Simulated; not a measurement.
The numbers below are computed, except where a source is named.
Ionisation ladder of gadolinium, from Gd22+ to Gd43+. Each ion is in the ground configuration listed by NIST, and IE = E(next ion) - E(this ion). Code: a radial shooting solver on a logarithmic mesh with Libxc functionals. Model: non-relativistic Kohn-Sham, PBE, spin-polarised, spherical densities, point nucleus; open shells are filled with parallel spins first (spin-orbit coupling, left out, can overturn this in heavy ions); relativity is left out, which matters for an element this heavy.

[
 {"species": "Gd22+", "configuration": "[Kr] 4d6", "E (hartree)": "-10621.9330", "IE, Delta-SCF (eV)": "722.07", "-e(HOMO) (eV)": "702.77", "HOMO": "4d down", "<r> HOMO (bohr)": "0.559", "IE, NIST (eV)": "719", "kind": "theory", "error (eV)": "+3.1"},
 {"species": "Gd23+", "configuration": "[Kr] 4d5", "E (hartree)": "-10595.3973", "IE, Delta-SCF (eV)": "771.62", "-e(HOMO) (eV)": "751.54", "HOMO": "4d up", "<r> HOMO (bohr)": "0.551", "IE, NIST (eV)": "761", "kind": "theory", "error (eV)": "+10.6"},
 {"species": "Gd24+", "configuration": "[Kr] 4d4", "E (hartree)": "-10567.0409", "IE, Delta-SCF (eV)": "812.09", "-e(HOMO) (eV)": "791.77", "HOMO": "4d up", "<r> HOMO (bohr)": "0.546", "IE, NIST (eV)": "810", "kind": "theory", "error (eV)": "+2.1"},
 {"species": "Gd25+", "configuration": "[Kr] 4d3", "E (hartree)": "-10537.1972", "IE, Delta-SCF (eV)": "853.04", "-e(HOMO) (eV)": "832.49", "HOMO": "4d up", "<r> HOMO (bohr)": "0.540", "IE, NIST (eV)": "851", "kind": "theory", "error (eV)": "+2.0"},
 {"species": "Gd26+", "configuration": "[Kr] 4d2", "E (hartree)": "-10505.8487", "IE, Delta-SCF (eV)": "894.41", "-e(HOMO) (eV)": "873.66", "HOMO": "4d up", "<r> HOMO (bohr)": "0.535", "IE, NIST (eV)": "895", "kind": "theory", "error (eV)": "-0.6"},
 {"species": "Gd27+", "configuration": "[Kr] 4d1", "E (hartree)": "-10472.9797", "IE, Delta-SCF (eV)": "936.15", "-e(HOMO) (eV)": "915.23", "HOMO": "4d up", "<r> HOMO (bohr)": "0.530", "IE, NIST (eV)": "937", "kind": "theory", "error (eV)": "-0.8"},
 {"species": "Gd28+", "configuration": "[Kr]", "E (hartree)": "-10438.5767", "IE, Delta-SCF (eV)": "1094.9", "-e(HOMO) (eV)": "1074.1", "HOMO": "4p", "<r> HOMO (bohr)": "0.529", "IE, NIST (eV)": "1100", "kind": "theory", "error (eV)": "-5.1"},
 {"species": "Gd29+", "configuration": "[Ar] 3d10 4s2 4p5", "E (hartree)": "-10398.3415", "IE, Delta-SCF (eV)": "1136.2", "-e(HOMO) (eV)": "1115.6", "HOMO": "4p down", "<r> HOMO (bohr)": "0.525", "IE, NIST (eV)": "1142", "kind": "theory", "error (eV)": "-5.8"},
 {"species": "Gd30+", "configuration": "[Ar] 3d10 4s2 4p4", "E (hartree)": "-10356.5863", "IE, Delta-SCF (eV)": "1177.2", "-e(HOMO) (eV)": "1156.8", "HOMO": "4p down", "<r> HOMO (bohr)": "0.522", "IE, NIST (eV)": "1189", "kind": "theory", "error (eV)": "-11.8"},
 {"species": "Gd31+", "configuration": "[Ar] 3d10 4s2 4p3", "E (hartree)": "-10313.3241", "IE, Delta-SCF (eV)": "1230.8", "-e(HOMO) (eV)": "1209.4", "HOMO": "4p up", "<r> HOMO (bohr)": "0.518", "IE, NIST (eV)": "1233", "kind": "theory", "error (eV)": "-2.2"},
 {"species": "Gd32+", "configuration": "[Ar] 3d10 4s2 4p2", "E (hartree)": "-10268.0937", "IE, Delta-SCF (eV)": "1273.5", "-e(HOMO) (eV)": "1252.2", "HOMO": "4p up", "<r> HOMO (bohr)": "0.514", "IE, NIST (eV)": "1321", "kind": "theory", "error (eV)": "-47.5"},
 {"species": "Gd33+", "configuration": "[Ar] 3d10 4s2 4p1", "E (hartree)": "-10221.2943", "IE, Delta-SCF (eV)": "1315.8", "-e(HOMO) (eV)": "1294.7", "HOMO": "4p up", "<r> HOMO (bohr)": "0.511", "IE, NIST (eV)": "1368", "kind": "theory", "error (eV)": "-52.2"},
 {"species": "Gd34+", "configuration": "[Ar] 3d10 4s2", "E (hartree)": "-10172.9414", "IE, Delta-SCF (eV)": "1423.6", "-e(HOMO) (eV)": "1402.7", "HOMO": "4s", "<r> HOMO (bohr)": "0.509", "IE, NIST (eV)": "1481", "kind": "theory", "error (eV)": "-57.4"},
 {"species": "Gd35+", "configuration": "[Ar] 3d10 4s1", "E (hartree)": "-10120.6260", "IE, Delta-SCF (eV)": "1470.8", "-e(HOMO) (eV)": "1449.7", "HOMO": "4s up", "<r> HOMO (bohr)": "0.506", "IE, NIST (eV)": "1532.3", "kind": "semi-emp.", "error (eV)": "-61.5"},
 {"species": "Gd36+", "configuration": "[Ar] 3d10", "E (hartree)": "-10066.5761", "IE, Delta-SCF (eV)": "2634.4", "-e(HOMO) (eV)": "2583.6", "HOMO": "3d", "<r> HOMO (bohr)": "0.215", "IE, NIST (eV)": "2621", "kind": "theory", "error (eV)": "+13.4"},
 {"species": "Gd37+", "configuration": "[Ar] 3d9", "E (hartree)": "-9969.7639", "IE, Delta-SCF (eV)": "2736.8", "-e(HOMO) (eV)": "2685.4", "HOMO": "3d down", "<r> HOMO (bohr)": "0.213", "IE, NIST (eV)": "2720", "kind": "theory", "error (eV)": "+16.8"},
 {"species": "Gd38+", "configuration": "[Ar] 3d8", "E (hartree)": "-9869.1899", "IE, Delta-SCF (eV)": "2840.2", "-e(HOMO) (eV)": "2788.3", "HOMO": "3d down", "<r> HOMO (bohr)": "0.212", "IE, NIST (eV)": "2827", "kind": "theory", "error (eV)": "+13.2"},
 {"species": "Gd39+", "configuration": "[Ar] 3d7", "E (hartree)": "-9764.8155", "IE, Delta-SCF (eV)": "2944.5", "-e(HOMO) (eV)": "2892.2", "HOMO": "3d down", "<r> HOMO (bohr)": "0.210", "IE, NIST (eV)": "2941", "kind": "theory", "error (eV)": "+3.5"},
 {"species": "Gd40+", "configuration": "[Ar] 3d6", "E (hartree)": "-9656.6072", "IE, Delta-SCF (eV)": "3049.6", "-e(HOMO) (eV)": "2996.9", "HOMO": "3d down", "<r> HOMO (bohr)": "0.208", "IE, NIST (eV)": "3050", "kind": "theory", "error (eV)": "-0.4"},
 {"species": "Gd41+", "configuration": "[Ar] 3d5", "E (hartree)": "-9544.5382", "IE, Delta-SCF (eV)": "3186.6", "-e(HOMO) (eV)": "3131.9", "HOMO": "3d up", "<r> HOMO (bohr)": "0.205", "IE, NIST (eV)": "3160", "kind": "theory", "error (eV)": "+26.6"},
 {"species": "Gd42+", "configuration": "[Ar] 3d4", "E (hartree)": "-9427.4312", "IE, Delta-SCF (eV)": "3296.8", "-e(HOMO) (eV)": "3241.6", "HOMO": "3d up", "<r> HOMO (bohr)": "0.204", "IE, NIST (eV)": "3312", "kind": "theory", "error (eV)": "-15.2"},
 {"species": "Gd43+", "configuration": "[Ar] 3d3", "E (hartree)": "-9306.2753", "IE, Delta-SCF (eV)": "3408.0", "-e(HOMO) (eV)": "3352.2", "HOMO": "3d up", "<r> HOMO (bohr)": "0.202", "IE, NIST (eV)": "3424", "kind": "theory", "error (eV)": "-16.0"}
]

Reference values: NIST Atomic Spectra Database (exp. = measured, semi-emp. = semi-empirical, theory = theoretical value adopted there). The ionisation energy per charge of the ion left behind rises most, in proportion, at Gd36+ ([Ar] 3d10), from 40.855 to 71.200 eV. Relativity is left out here, which matters for elements this heavy. Open shells are spherical and high-spin; term and fine-structure splittings are not resolved.

Cost: 23 timed runs behind this took 0.09 to 0.15 s of wall time each (median 0.13 s), on one thread (processor not recorded).
